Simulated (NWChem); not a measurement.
System: AlH5S; SMILES of its parts S.[AlH3]

NWChem printed, in part:

```
             Northwest Computational Chemistry Package (NWChem) 7.3.0
             --------------------------------------------------------

 CS  symmetry detected

                             Geometry "geometry" -> ""
                             -------------------------

 Output coordinates in angstroms (scale by  1.889725989 to convert to a.u.)

  No.       Tag          Charge          X              Y              Z
 ---- ---------------- ---------- -------------- -------------- --------------
    1 Al                  13.0000     0.02021427    -1.37807407     0.00000000
    2 H                    1.0000     0.80640099    -1.54606027     1.37843787
    3 H                    1.0000     0.80640099    -1.54606027    -1.37843787
    4 H                    1.0000    -1.56697244    -1.56277152     0.00000000
    5 S                   16.0000     0.08187210     1.22626623     0.00000000
    6 H                    1.0000    -0.80928433     1.47479763     0.98272201
    7 H                    1.0000    -0.80928433     1.47479763    -0.98272201

 Effective nuclear repulsion energy (a.u.)      81.7913754920

      Symmetry information
      --------------------

 Group name             Cs
 Group number              2
 Group order               2
 No. of unique centers     5

                                 NWChem DFT Module
                                 -----------------

 Summary of "ao basis" -> "ao basis" (spherical)
 ------------------------------------------------------------------------------
       Tag                 Description            Shells   Functions and Types
 ---------------- ------------------------------  ------  ---------------------
 Al                         6-31+g*                 10       22   5s4p1d
 H                          6-31+g*                  2        2   2s
 S                          6-31+g*                 10       22   5s4p1d

      Symmetry analysis of basis
      --------------------------

        a'         38
        a"         16

[...]

                                NWChem TDDFT Module
                                -------------------

            General Information
            -------------------
           No. of orbitals :     108
            Alpha orbitals :      54
             Beta orbitals :      54
        Alpha frozen cores :       0
         Beta frozen cores :       0
     Alpha frozen virtuals :       0
      Beta frozen virtuals :       0
         Spin multiplicity :       1
    Number of AO functions :      54
        Use of symmetry is : off
      Symmetry adaption is : on
         Schwarz screening :  0.10D-07

              XC Information
              --------------
                  B3LYP Method XC Potential
              Hartree-Fock (Exact) Exchange   0.20
                 Slater Exchange Functional   0.80 local
             Becke 1988 Exchange Functional   0.72 non-local
       Lee-Yang-Parr Correlation Functional   0.81
           VWN I RPA Correlation Functional   0.19 local

             TDDFT Information
             -----------------
          Calculation type : TDDFT
         Wavefunction type : Restricted singlets
          No. of electrons :      34
           Alpha electrons :      17
            Beta electrons :      17
              No. of roots :       8
          Max subspacesize :    5600
            Max iterations :     100
               Target root :       1
           Target symmetry : none
      Symmetry restriction : off
                 Algorithm : Optimal
        Davidson threshold :  0.10D-03

    8 smallest eigenvalue differences (eV)
--------------------------------------------------------
  No. Spin  Occ  Vir  Irrep   E(Occ)    E(Vir)   E(Diff)
--------------------------------------------------------
    1    1   17   18 a'       -0.281    -0.041     6.513
    2    1   16   18 a"       -0.283    -0.041     6.570
    3    1   17   19 a"       -0.281    -0.026     6.930
    4    1   16   19 a'       -0.283    -0.026     6.988
    5    1   17   20 a'       -0.281    -0.001     7.624
    6    1   15   18 a'       -0.323    -0.041     7.649
    7    1   16   20 a"       -0.283    -0.001     7.682
    8    1   15   19 a"       -0.323    -0.026     8.066
--------------------------------------------------------

  Entering Davidson iterations
  Restricted singlet excited states

  Iter   NTrls   NConv    DeltaV     DeltaE      Time
  ----  ------  ------  ---------  ---------  ---------
    1      8       0     0.79E-01   0.10+100        3.1
    2     24       0     0.26E-01   0.34E-02        4.5
    3     40       0     0.58E-02   0.31E-03        4.5
    4     56       0     0.24E-02   0.29E-04        4.6
    5     72       1     0.11E-02   0.21E-05        4.5
    6     86       4     0.40E-03   0.31E-06        4.2
    7     94       7     0.14E-03   0.41E-07        3.1
    8     96       8     0.86E-04   0.55E-08        2.1
  ----  ------  ------  ---------  ---------  ---------
  Convergence criterion met

  Ground state a'       -643.606664746772 a.u.

  ----------------------------------------------------------------------------
  Root   1 singlet a'             0.208339242 a.u.                5.6692 eV
  ----------------------------------------------------------------------------
     Transition Moments    X -0.16734   Y -0.00145   Z -0.00000
     Dipole Oscillator Strength                    0.0038897282
     Electric Quadrupole                           0.0000000148
     Magnetic Dipole                               0.0000019873
     Total Oscillator Strength                     0.0038917303

[...]
```

Level: B3LYP/6-31+G* (spherical d), full TDDFT. The geometry was optimised at B3LYP/6-31G* (spherical d).

**Question.** Write an input that gives this output.

**Answer.** This is not unique; one that fits is the input that was run:
```
start job
memory heap 200 mb stack 900 mb global 1100 mb
geometry units angstroms noautoz
  Al     0.027333    -1.391580     0.012277
  H      1.540231    -1.624565     0.463080
  H     -1.140167    -1.496340     1.095053
  H     -0.345254    -1.573918    -1.530839
  S      0.159972     1.209866     0.047994
  H      0.922229     1.414005    -1.046965
  H     -0.988728     1.504684    -0.596419
end
basis spherical
  Al library 6-31+g*
  H library 6-31+g*
  S library 6-31+g*
end
dft
  xc b3lyp
  iterations 150
end
tddft
  nroots 8
  notriplet
end
task tddft energy
```
